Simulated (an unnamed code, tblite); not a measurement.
Cost and result up the ladder for Cu(CO)(OMe) (C₂H₃CuO₂) (8 atoms). The state is a singlet with charge 0. Geometry: PBE-D4/def2-SVP.

```xyz
8

Cu    1.249   -0.274    0.112
C     2.850   -0.017    0.808
O     3.867    0.209    1.305
O    -0.345   -0.523   -0.576
C    -1.609    0.030   -0.437
H    -1.646    1.122   -0.685
H    -2.029   -0.074    0.597
H    -2.337   -0.472   -1.123
```

The unnamed code on 4 threads of Arm Neoverse V2 on a shared host; xTB runs through tblite. Times are rough, summed over both states, and most runs start from the orbitals of an earlier one. PBE0-D4/def2-TZVP serves as the yardstick here, not as an exact answer. The other state is a triplet.

The xTB rows come from tblite.

xTB has no spin-polarisation term.

```csv
level,functions,vertical triplet (eV),difference from PBE0-D4/def2-TZVP (eV)
PBE0-D4/def2-TZVP (with forces),187,3.23,0.00
GFN1-xTB,31,2.76,-0.47
PBE-D4/def2-TZVP,187,3.40,0.17
GFN2-xTB,28,2.95,-0.27
```

(1) Estimate how long each takes.

Answers

(1) PBE-D4/def2-TZVP 11 s; PBE0-D4/def2-TZVP (with forces) 15 s. On shared hardware such times vary by a factor of up to 3.
